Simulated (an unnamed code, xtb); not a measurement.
System: GeO, charge 0, multiplicity 3. This is an excited triplet: at this geometry the singlet lies 2.74 eV lower at CCSD(T)/CBS(aug-cc-pVTZ,aug-cc-pVQZ). SMILES: [Ge]=[O]

Atoms: Ge1, O2. Bonds: Ge1-O2.

Optimised bond lengths (Å) and angles (degrees) at several levels: GFN1-xTB with xtb; GFN2-xTB with xtb; HF/def2-TZVP with the unnamed code; SVWN5/def2-TZVP with the unnamed code; PBE/def2-TZVP with the unnamed code; B3LYP-D3(BJ)/def2-TZVP with the unnamed code; wB97X-V/def2-TZVP with the unnamed code.

```
coordinate  GFN1-xTB  GFN2-xTB  HF/def2-TZVP  SVWN5/def2-TZVP  PBE/def2-TZVP  B3LYP-D3(BJ)/def2-TZVP  wB97X-V/def2-TZVP
----------  --------  --------  ------------  ---------------  -------------  ----------------------  -----------------
Ge1-O2         1.665     1.674         1.823            1.849          1.881                   1.867              1.848
```
